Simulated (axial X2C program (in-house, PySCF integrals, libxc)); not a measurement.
## How the levels of SBkS(+3) (f(δφ)4 f(π)0 orbitals) move with the bond length

Calculated with an in-house all-electron X2C program for linear molecules (integrals from PySCF): two-component X2C with atomic mean-field Coulomb and Gaunt terms, basis S dyall-v3z, Bk dyall-v3z (cores contracted in-house). Orbitals come from Hartree–Fock averaged over the configuration Bk f(δφ)4 f(π)0; CI then distributes these electrons over the f(δφ), f(π) shells of Bk.

At S–Bk–S held linear, both bonds 2.983 Å:

| Ω | energy (cm⁻¹) | g∥ | configuration |
| --- | --- | --- | --- |
| 0 | 0 | 0.00 | 99% f(δφ)4 |
| 1 | 608 | 2.99 | 99% f(δφ)4 |
| 6 | 2723 | 13.67 | 100% f(δφ)4 |
| 5 | 2729 | 12.04 | 100% f(δφ)4 |
| 2 | 3093 | 5.85 | 95% f(δφ)4 |
| 4 | 6252 | 8.99 | 97% f(δφ)4 |
| 0 | 7106 | 0.00 | 97% f(δφ)4 |
| 1 | 10543 | 2.58 | 87% f(δφ)4 + 12% f(δφ)3 f(π)1 |
| 5 | 14292 | 11.72 | 100% f(δφ)4 |
| 10 | 15587 | 21.17 | 100% f(δφ)4 |
| 3 | 15973 | 7.64 | 100% f(δφ)3 f(π)1 |
| 4 | 16818 | 9.99 | 95% f(δφ)3 f(π)1 + 5% f(δφ)4 |
| 5 | 17453 | 9.97 | 100% f(δφ)4 |
| 2 | 17522 | 4.73 | 78% f(δφ)3 f(π)1 + 22% f(δφ)4 |

g∥ is the magnitude of 2⟨Lz + ge Sz⟩ for the +Ω component. The lowest 14 levels at most are listed.

At S–Bk–S held linear, both bonds 2.774 Å:

```csv
Ω,energy (cm⁻¹),g∥,configuration
0,0,0.00,99% f(δφ)4
1,612,2.99,99% f(δφ)4
5,2661,12.03,100% f(δφ)4
6,2696,13.68,100% f(δφ)4
2,3168,5.86,97% f(δφ)4
4,6278,8.96,98% f(δφ)4
0,7226,0.00,98% f(δφ)4
1,10928,2.60,92% f(δφ)4 + 8% f(δφ)3 f(π)1
5,14135,11.73,100% f(δφ)4
10,15471,21.16,100% f(δφ)4
5,17374,9.96,100% f(δφ)4
0,17828,0.00,100% f(δφ)4
0,18072,0.00,98% f(δφ)4
1,18264,3.04,98% f(δφ)4
```

The lowest level lies 2222 cm⁻¹ above the lowest at the first distance.

**Question.** How does the gap from the lowest to the fifth level change between the two distances?

**Answer.** From 3093 to 3168 cm⁻¹, a factor of 1.02.

There is no dynamic correlation: spin–orbit spacings and, for f shells, spacings inside one term are the most reliable numbers, splittings between terms come out too wide, and energies between configurations are not reliable, so the lowest level need not be the ground state of the molecule. At most 6 roots were kept for each Ω > 0 (twice that for Ω = 0) within 3.5 eV of the lowest, so higher up levels can be missing between those listed; levels with Ω > 0 are doubly degenerate and listed once, Ω = 0 levels singly. States that fill the shells left empty in the average are placed too high. The molecule was held linear; bending was not examined.

Time and hardware: of two timed runs behind this (inputs of 3 atoms), the shorter needed 3.7 s of wall time and the longer 4.6 s, on one thread of Arm Neoverse V2. The hosts were shared, so the times are rough.
